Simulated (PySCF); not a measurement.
Method: r2SCAN-D4/def2-TZVP in PySCF 2.14.0. Isolated molecules, 0 K electronic values unless said otherwise. One relaxed conformer stands for a flexible species; it need not be the lowest. Excitations are Tamm–Dancoff values on a coarser integration grid. The basis has no diffuse functions, so Rydberg states are missing or too high.

Reference species (SMILES): `C[C@@H](O)[SiH3]` (Si–C–O–H torsion 178°) (neutral, multiplicity 1).

T1 excitation (TDA): 6.73 eV
HOMO: -6.70 eV

Changed species: `OCC[SiH3]` (H–O–C–C torsion -62°, O–C–C–Si torsion -49°).

Task: Predict the effect on the T1 excitation (TDA) and HOMO.

Result: the T1 excitation (TDA) rises by 0.12 eV, to 6.85 eV; the HOMO drops by 0.05 eV, to -6.75 eV.
